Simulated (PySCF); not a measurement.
# NQR parameters of `C[BH2-][AsH3+]`, CH$_{8}$AsB

Mapped SMILES: `[CH3:1][BH2-:2][AsH3+:3]`. Each H is labelled by its parent atom.

Level of theory for the field gradients with picture change: PBE0/pcJ-1 (dyall-v2z on As), 2c X2C, spin–orbit coupling included (SNSO), gas phase, finite nuclei, PBE0-D3(BJ)/def2-SVP geometry (PySCF integrals, density fitting).

Quadrupole moments (barn): 75As 0.314, 11B 0.04059.

Question: Give Vzz, the asymmetry η and eQq/h.

Answer: 
```tsv
nucleus	atoms	Vzz (au)	η	eQq/h (MHz)
75As	As3	-2.093	0.01	-154.4
11B	B2	0.297	0.08	2.84
```

Question: Where would the pure NQR of 75As at As3 lie?

Answer: I = 3/2: ν = ½|eQq/h|(1 + η²/3)^½ = 77 MHz, an estimate for the free molecule; solids mostly lie some per cent lower.

Question: What do the heavy atoms' gradients become without picture change, and without relativity?

Answer: 
| atoms | with picture change | without | non-relativistic |
| --- | --- | --- | --- |
| As3 | -2.093 | -2.159 | -2.057 |

Vzz in au. Without picture change the untransformed operator acts on decoupled orbitals, whose amplitude near the nucleus is too large.

Time and hardware: of two timed runs behind this (PBE0/pcJ-1 As:dyall-v2z NMR shielding; inputs of 11 atoms), the shorter took 25 s of wall time and the longer 77 s, on one thread of Arm Neoverse V2. The hosts were shared, so the times are rough.
